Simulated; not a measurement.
Consider the redistribution: `FB[SiH2]Cl` + `F[CH2][GaH][SH]` → `F[CH2][GaH][SiH2]Cl` + `FBS`.

Gas-phase electronic energies from the program, PBE0-D4/def2-TZVP geometries. CCSD(T)/CBS adds triple-zeta CCSD(T) − MP2 to the extrapolated MP2 energy (def2 sets, frozen cores). This one scheme is used for every species. Functionals use def2-TZVPP. B3LYP here is the variant with VWN-RPA as its local correlation; programs differ in this. For Ga outer-core shells are correlated without core-valence functions, which leaves a few kJ/mol of doubt a bond. Scalar relativity is left out up to krypton. One conformer a species, not always the lowest.

| level | ΔE (kcal/mol) | difference from CCSD(T)/CBS |
| --- | --- | --- |
| PBE-D4 | -5.4 | -1.7 |
| r2SCAN-D4 | -4.5 | -0.8 |
| PBE0-D4 | -5.0 | -1.3 |
| B3LYP-D4 | -4.5 | -0.8 |
| ωB97X-V | -3.6 | 0.1 |
| ωB97M-V | -4.4 | -0.7 |
| B2PLYP | -4.0 | -0.3 |
| PBE | -5.3 | -1.6 |
| r2SCAN | -4.4 | -0.7 |
| PBE0 | -4.9 | -1.2 |
| B3LYP | -4.3 | -0.6 |
| HF/def2-TZVPP | -2.2 | 1.5 |
| MP2/def2-TZVPP | -4.1 | -0.4 |
| SCS-MP2/def2-TZVPP | -3.7 | 0.0 |
| CCSD/def2-TZVPP | -3.7 | 0.0 |
| CCSD(T)/def2-TZVPP | -3.9 | -0.2 |
| HF/def2-QZVPP | -2.2 | 1.5 |
| MP2/def2-QZVPP | -4.0 | -0.3 |
| SCS-MP2/def2-QZVPP | -3.6 | 0.1 |
| HF/CBS(def2) | -2.2 | 1.5 |
| MP2/CBS(def2) | -3.9 | -0.2 |
| CCSD/CBS(def2) | -3.5 | 0.2 |
| CCSD(T)/CBS | -3.7 | 0 |

Largest T1 diagnostic among the species: 0.014.

In def2-TZVPP, CCSD(T) changes the Hartree–Fock value by −1.7 kcal/mol (the triples alone add −0.2 kcal/mol) and MP2 changes it by −1.9 kcal/mol.

CCSD(T)/CBS has its own doubt, a few kJ/mol and more with outer-core shells, so smaller differences from it don't rank the levels.

Wall-clock times of runs on species here (5 to 10 atoms): PBE-D4/def2-TZVPP single point (4 runs), 0.7 to 2.8 s each on 2 to 4 threads; wB97X-V/def2-TZVPP single point (4 runs), 1.8 to 9.5 s each on 2 to 4 threads; PBE0-D4/def2-TZVP relaxation (4 runs), 3.8 to 57 s each on 2 to 4 threads; CCSD(T)/def2-QZVPP single point, 3.1 min on 2 threads. They ran on AMD EPYC 9B45 or Arm Neoverse V2 (where recorded). Some hosts were shared, and the program was a development build.
